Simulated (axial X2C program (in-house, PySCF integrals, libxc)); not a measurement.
## Which molecule has these constants?

Computed with an axial X2C code built on PySCF integrals, spin-free (one-electron X2C) or two-component (2c: spin–orbit coupling with atomic mean-field Coulomb and Gaunt terms, which also bring small scalar terms), in Dyall basis sets with cores contracted in-house; open shells are unrestricted.

A two-component CCSD(T) calculation in a Dyall 3-zeta basis gave Re = 2.219 Å, ωe = 422.4 cm⁻¹, De = 0.13 eV, Ω = 1/2.

Which molecule is it?
A. LiFr⁺
B. LiCs⁺
C. LiK⁺
D. LiRb⁺
E. LiH⁺

E. The others have LiK⁺ 3.877 Å and 153.3 cm⁻¹ (Ω = 1/2); LiRb⁺ 4.058 Å and 137.8 cm⁻¹ (Ω = 1/2); LiFr⁺ 4.310 Å and 124.2 cm⁻¹ (Ω = 1/2); LiCs⁺ 4.302 Å and 124.3 cm⁻¹ (Ω = 1/2).

Frozen shells (counts by l): LiH⁺ Li 1s, H none, 1 electrons correlated; LiK⁺ K 2s1p, Li 1s, 9 electrons correlated; LiRb⁺ Rb 3s2p1d, Li 1s, 9 electrons correlated; LiFr⁺ Fr 5s4p3d1f, Li 1s, 9 electrons correlated; LiCs⁺ Cs 4s3p2d, Li 1s, 9 electrons correlated. Coupled cluster in natural virtuals with an MP2 remainder. Where the outer core of a metal is frozen, bonds come out longer and ionisation energies lower.

Each entry is the lowest single determinant of a limited PBE0 search at one distance. De goes to single-determinant-based atoms at the same level (for ions the charge split of lowest energy) and is withheld (n/a) where an atom does not fit its ground term or J level. Main or longest-lived isotopes.

Timing: 5 timed runs behind this (inputs of 2 atoms) took 0.21 to 19 s of wall time each (median 13 s), on one thread of AMD EPYC 9R45 (Zen 5) or Arm Neoverse V1 (where recorded). Some hosts were shared with other jobs.
